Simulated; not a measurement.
Species: the lawrencium ion Lr4+. Configuration: [Rn] 5f13. Method: Dirac Kohn-Sham, PBE, spin-unpolarised, spherical densities, point nucleus; open shells fill j = l - 1/2 first; computed with a radial shooting solver on a logarithmic mesh with Libxc functionals.

Radial electron density D(r) = 4 pi r^2 rho(r):

```
   r/bohr * D(r) (the largest magnitude, 205, reaches the edge; | marks zero)
 0.002287 |                           *
 0.002663 |                              *
   0.0031 |                                  *
 0.003638 |                                     *
 0.004235 |                                        *
  0.00493 |                                           *
  0.00574 |                                             *
 0.006736 |                                             *
 0.007841 |                                             *
 0.009129 |                                            *
  0.01063 |                                          *
  0.01247 |                                        *
  0.01452 |                                       *
   0.0169 |                                       *
  0.01968 |                                         *
  0.02309 |                                             *
  0.02688 |                                                  *
  0.03129 |                                                     *
  0.03672 |                                                      *
  0.04275 |                                                    *
  0.04977 |                                                *
  0.05794 |                                            *
  0.06799 |                                             *
  0.07916 |                                                 *
  0.09215 |                                                     *
   0.1073 |                                                     *
   0.1259 |                                                *
   0.1466 |                                        *
   0.1706 |                                   *
   0.2002 |                                     *
   0.2331 |                                        *
   0.2714 |                                       *
   0.3159 |                               *
   0.3707 |                     *
   0.4316 |               *
   0.5024 |              *
   0.5849 |              *
   0.6864 |             *
   0.7991 |          *
   0.9302 |       *
    1.083 |     *
    1.271 |   *
    1.479 |  *
    1.722 | *
    2.021 |*
    2.353 *
    2.739 *
    3.189 *
    3.742 *
    4.357 *
    5.072 *
```

D(r) has 5 maxima, at r = 0.00690, 0.0353, 0.101, 0.243, 0.544 bohr, and minima at 0.0152, 0.0623, 0.175, 0.502 bohr, inside which lie 2.14, 10.72, 30.23, 64.18 electrons.

Cost: the calculation behind this took 0.31 s on one thread of Arm Neoverse N1. The host was shared with other jobs, which can slow a run.
